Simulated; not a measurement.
Br2+, configuration [Ar] 3d10 4s2 4p3. Calculated with a radial shooting solver on a logarithmic mesh with Libxc functionals: scalar-relativistic Kohn-Sham, OLYP, spin-unpolarised, spherical densities, finite nucleus; Fermi nuclear charge, rms radius 4.1629 fm.

Normalised radial functions P(r) = r R(r), r in bohr:

r              3p
0.001432   0.0013
0.00164    0.0017
0.001864   0.0021
0.002136   0.0027
0.002427   0.0034
0.002781   0.0043
0.003186   0.0056
0.003621   0.0070
0.004148   0.0090
0.004715   0.0114
0.005402   0.0146
0.006139   0.0185
0.007034   0.0236
0.008059   0.0301
0.009159   0.0379
0.01049    0.0482
0.01193    0.0602
0.01366    0.0761
0.01565    0.0958
0.01779    0.1185
0.02038    0.1478
0.02317    0.1808
0.02654    0.2225
0.03041    0.2714
0.03456    0.3244
0.0396     0.3876
0.045      0.4529
0.05156    0.5264
0.0586     0.5965
0.06714    0.6673
0.07692    0.7276
0.08742    0.7670
0.1002     0.7808
0.1138     0.7579
0.1304     0.6852
0.1494     0.5549
0.1698     0.3760
0.1946     0.1292
0.2211    -0.1466
0.2533    -0.4664
0.2879    -0.7679
0.3299    -1.0571
0.3779    -1.2816
0.4296    -1.4102
0.4921    -1.4455
0.5593    -1.3848
0.6408    -1.2364
0.7342    -1.0291
0.8344    -0.8102
0.956     -0.5835
1.087     -0.3980
1.245     -0.2438
1.426     -0.1358
1.621     -0.0710
1.857     -0.0317
2.111     -0.0131
2.418     -0.0044
2.748     -0.0013
3.149     -0.0003
3.607     -0.0001
4.1       0.0000
4.697     0.0000
5.339     0.0000
6.116     0.0000

3p: eigenvalue -198.38 eV, 1 radial node at r = 0.207 bohr, <r> = 0.563 bohr, 90 % of the charge inside 0.859 bohr.

Timing: the run behind this took 0.08 s of wall time on one thread of Arm Neoverse V2. The host was shared with other jobs, which can slow a run.
